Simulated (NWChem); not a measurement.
|  | SMILES | formula | geometry optimised at |
|---|---|---|---|
| A | [SiH3][Sn][I] | SnSiH3I, singlet | PBE0/def2-SVP |
| B | [SiH3][Sn][Cl] | SnSiH3Cl, singlet | PBE0/def2-SVP |
| C | [F][Mg][F] | MgF2 | PBE0/def2-SVP |
| D | [Zn]([SiH3])[SiH3] | ZnSi2H6 | PBE0/def2-SVP |

Task: Rank by vertical ionisation energy (ΔSCF), lowest first, as NWChem gives it at PBE/def2-SVP; def2 core potentials past Kr.

Result: A (7.98 eV), B (8.21 eV), D (8.54 eV), C (12.24 eV)
